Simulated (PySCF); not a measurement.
C₇H₁₅ (doublet state).
Structure used (GFN2-xTB), in Å, numbered top down from 1:
```xyz
22
C7H15 angstrom
C     -1.9266    0.2106   -1.3027
C     -1.5974    0.2546    0.1836
C     -0.3082   -0.5272    0.5086
C     -0.0566   -0.4954    2.0265
C      0.8684   -0.0142   -0.2506
C      1.6622   -0.9476   -1.0908
C      1.4085    1.3462    0.0014
H     -2.0727   -0.8161   -1.6316
H     -2.8350    0.7712   -1.5120
H     -1.1112    0.6411   -1.8795
H     -1.4822    1.2933    0.4978
H     -2.4231   -0.1752    0.7552
H     -0.4737   -1.5705    0.2171
H      0.8332   -1.0708    2.2713
H      0.0876    0.5254    2.3704
H     -0.9034   -0.9227    2.5591
H      1.0151   -1.6566   -1.6076
H      2.2516   -0.4058   -1.8296
H      2.3629   -1.5379   -0.4848
H      2.3037    1.3109    0.6352
H      1.7089    1.8252   -0.9333
H      0.6775    1.9811    0.4953
```

The hyperfine couplings belong to this conformer and change with its torsions.

The species is `CC[C@H](C)[C](C)C` [radical].

Method: UKS B3LYP, pcH-1 on C H, non-relativistic, mean-field spin-orbit, GIAO in PySCF. One conformer (not necessarily the lowest) at the GFN2-xTB geometry, without solvent, vibrations or thermal averaging. The geometry wasn't refined by DFT: couplings that depend on bond lengths, twists or pyramidal angles can differ widely from those at the functional's own minimum. The SCF solution wasn't tested for stability.

Mulliken spin populations: C1 +0.004, C2 +0.032, C3 -0.073, C4 +0.033, C5 +0.980, C6 -0.086, C7 -0.082, H8 0.000, H9 -0.001, H10 +0.001, H11 -0.002, H12 +0.003, H13 +0.002, H14 -0.001, H15 -0.002, H16 +0.008, H17 +0.017, H18 +0.011, H19 +0.064, H20 +0.059, H21 +0.027, H22 +0.005.

(1) Give the computed dipolar 1H tensors of H8, H9, H10, H11, H12, H13, H14, H15, H16, H17, H18, H19.

(2) Estimate them with point dipoles: put each population ρk at its nucleus, leave out the nucleus itself and the atom bound to it, and sum T = Σ [ρk/(2S)]·C·(3 n nᵀ − 1)/r³ with C = μ0 gₑ μB g_N μN/(4π h) = 79.06 MHz Å³.

(3) If all the spin sat on C5, T∥ = 2C/r³. What distance does the computed T3 of H16 then imply?

Results:

(1) 
| atom | position | distance from C5 (Å) | T1 (MHz) | T2 | T3 |
| --- | --- | --- | --- | --- | --- |
| H8 | 4 bonds from C5 | 3.35 | -2.10 | -1.77 | 3.87 |
| H9 | 4 bonds from C5 | 3.99 | -1.67 | -1.05 | 2.72 |
| H10 | 4 bonds from C5 | 2.65 | -6.01 | -3.67 | 9.68 |
| H11 | γ, 3 bonds from C5 | 2.79 | -3.66 | -2.23 | 5.89 |
| H12 | γ, 3 bonds from C5 | 3.45 | -2.87 | -1.55 | 4.41 |
| H13 | β, 2 bonds from C5 | 2.11 | -5.38 | -3.79 | 9.17 |
| H14 | γ, 3 bonds from C5 | 2.73 | -4.80 | -1.95 | 6.75 |
| H15 | γ, 3 bonds from C5 | 2.79 | -3.90 | -2.07 | 5.96 |
| H16 | γ, 3 bonds from C5 | 3.44 | -2.86 | -1.46 | 4.32 |
| H17 | β, 2 bonds from C5 | 2.14 | -4.84 | -4.28 | 9.12 |
| H18 | β, 2 bonds from C5 | 2.14 | -4.78 | -3.97 | 8.75 |
| H19 | β, 2 bonds from C5 | 2.15 | -4.84 | -3.48 | 8.32 |

(2) 
| atom | T1 (MHz) | T2 | T3 | T3, computed | difference in T3 (%) |
| --- | --- | --- | --- | --- | --- |
| H8 | -2.10 | -1.68 | 3.78 | 3.87 | -2 |
| H9 | -1.36 | -1.12 | 2.48 | 2.72 | -9 |
| H10 | -4.11 | -3.64 | 7.75 | 9.68 | -20 |
| H11 | -3.35 | -2.85 | 6.20 | 5.89 | +5 |
| H12 | -1.57 | -1.17 | 2.74 | 4.41 | -38 |
| H13 | -8.02 | -7.71 | 15.72 | 9.17 | +72 |
| H14 | -3.50 | -3.28 | 6.78 | 6.75 | +1 |
| H15 | -3.20 | -3.03 | 6.23 | 5.96 | +4 |
| H16 | -1.52 | -1.28 | 2.80 | 4.32 | -35 |
| H17 | -8.63 | -6.47 | 15.10 | 9.12 | +66 |
| H18 | -8.40 | -6.58 | 14.98 | 8.75 | +71 |
| H19 | -7.84 | -7.26 | 15.10 | 8.32 | +81 |

In T3 the estimate is closest for H14 (+1 %, 2.73 Å from C5) and worst for H19 (+81 %, 2.15 Å).

(3) r = (2 × 79.06/4.32)^(1/3) = 3.32 Å, against 3.44 Å in the structure.

Hardware: one thread of an Arm Neoverse V2, on a shared host. Cost: 91 s wall (with the writing of density and orbital grids), 1.0 GiB resident at most.
